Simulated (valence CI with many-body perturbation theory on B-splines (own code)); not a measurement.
**Energy levels of No LXIII**

Computed by valence CI with perturbative core correlation (CI+MBPT): four valence electrons over a frozen Dirac-Fock core [Kr], a basis of 7 s, 7 p, 8 d, 6 f, 4 g, 1 h functions for each j, with the one-electron correlation potential Σ1 (screened to all orders), the two-electron term Σ2, the three-electron term Σ3, Breit, model QED; selected single and double excitations, second order for the rest, scaled by the run's own slope (own B-spline code, finite nucleus).

No measured spectrum was set against this ion. As an estimate, large intervals hold to a few tenths of a per cent, small ones and those within an open d or f shell to about a per cent. The list stops below the first excitations out of the core. Only levels of the ground parity were solved; by the run's estimate the other parity begins above the list, which can be wrong where configurations are misplaced.

Levels 1 to 17 of 17, with energies above the lowest level, (4d3/2^4) J=0. "Leading %" is the weight of the configuration and term that name the level; weights of strongly mixed levels are sums over their largest components and can fall short, so below about 35 % the name and the second component can differ from the true leading terms, or belong to a minority configuration. In the jj column 3d3/2^4 stands for four electrons in 3d with j = 3/2. Lifetimes count E1, E2, E3, M1 and M2 decay at the calculated energies, and are blank where another channel may lead or the interval is too uncertain; long ones can be off by a factor of two.

| No. | Configuration | Term | J | E (cm⁻¹) | Leading % | g | Lifetime | Leading jj |
| --- | --- | --- | --- | --- | --- | --- | --- | --- |
| 1 | 4d4 | 3P | 0 | 0 | 62 |  |  | 4d3/2^4 (100 %) |
| 2 | 4d4 | 5D | 1 | 751460 | 52 | 1.492 | 104 ns | 4d3/2^3 4d5/2 (100 %) |
| 3 | 4d4 | 1G | 4 | 814080 | 27 | 1.048 |  | 4d3/2^3 4d5/2 (100 %) |
| 4 | 4d4 | 5D | 2 | 832880 | 22 | 1.166 | 44.5 μs | 4d3/2^3 4d5/2 (99 %) |
| 5 | 4d4 | 3F | 3 | 846790 | 32 | 1.086 |  | 4d3/2^3 4d5/2 (99 %) |
| 6 | 4d4 | 5D | 2 | 1543200 | 62 | 1.351 | 63.9 ns | 4d3/2^2 4d5/2^2 (99 %) |
| 7 | 4d4 | 5D | 0 | 1547100 | 68 |  | 49.7 ns | 4d3/2^2 4d5/2^2 (100 %) |
| 8 | 4d4 | 3H | 4 | 1564800 | 41 | 1.129 | 103 ns | 4d3/2^2 4d5/2^2 (100 %) |
| 9 | 4d4 | 5D | 3 | 1572200 | 47 | 1.195 | 104 ns | 4d3/2^2 4d5/2^2 (99 %) |
| 10 | 4d4 | 3H | 5 | 1591700 | 65 | 1.081 | 219 ns | 4d3/2^2 4d5/2^2 (100 %) |
| 11 | 4d4 | 1I | 6 | 1609400 | 57 | 1.061 |  | 4d3/2^2 4d5/2^2 (100 %) |
| 12 | 4d4 | 3D | 1 | 1618300 | 47 | 1.018 | 119 ns | 4d3/2^2 4d5/2^2 (99 %) |
| 13 | 4d4 | 3F | 3 | 1628500 | 45 | 1.034 | 172 ns | 4d3/2^2 4d5/2^2 (100 %) |
| 14 | 4d4 | 3G | 4 | 1637400 | 50 | 1.031 | 552 ns | 4d3/2^2 4d5/2^2 (100 %) |
| 15 | 4d4 | 3F | 2 | 1644700 | 35 | 1.061 | 351 ns | 4d3/2^2 4d5/2^2 (99 %) |
| 16 | 4d4 | 3F | 2 | 1706600 | 55 | 0.952 | 111 ns | 4d3/2^2 4d5/2^2 (99 %) |
| 17 | 4d4 | 3F | 4 | 1731200 | 64 | 1.165 | 407 ns | 4d3/2^2 4d5/2^2 (99 %) |

The ionisation energy to 4d3 2D_3/2 of the next ion comes out as 4235.6 eV (NIST: 4234 ± 15 eV (theoretical)). All 17 levels together are meant to be complete up to 1752700 cm⁻¹.

The run behind this needed 74 s on one thread of Arm Neoverse N1. The host was shared, so the time is rough.
